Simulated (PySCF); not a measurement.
B(H)3(CO) (CH₃BO), SMILES B.[O+]#[C-] (of its parts, which are bonded in the computed structure), neutral, multiplicity 1. Atoms are numbered in the order given.

```xyz
6

B      0.0000     0.0000    -1.3306
H      1.0135    -0.5851    -1.6337
H     -1.0135    -0.5851    -1.6337
H      0.0000     1.1703    -1.6337
O      0.0000     0.0000     1.3083
C      0.0000     0.0000     0.1813
```
Charge 0, spin multiplicity 1.

The structure is a stationary point at PBE0-D3(BJ)/def2-TZVP. The isomer is the one that the SMILES or the coordinates give; other isomers of the formula were not compared.

These are PBE0-D3(BJ)/def2-TZVP (PySCF) values and carry that method's errors.

No scaling factor is applied to the harmonic values.

Modes within 1.5 cm⁻¹ of each other (mostly degenerate sets) share a row, with their intensities summed.

Computed normal modes with their intensities:
```tsv
mode	ν (cm⁻¹)	IR (km/mol)	moving atoms (share of kinetic energy)
1–2	299	9.6	H 48 %, C 36 %, O 16 %
3	782	32.0	B 41 %, H 27 %, O 22 %, C 10 %
4–5	811	11.0	H 41 %, C 31 %, B 25 %
6	1083	0.8	H 68 %, B 31 %
7–8	1101	0.0	H 94 %
9	2245	502.1	C 61 %, O 39 %
10	2467	0.3	H 98 %
11–12	2549	66.5	H 90 %, B 10 %
```
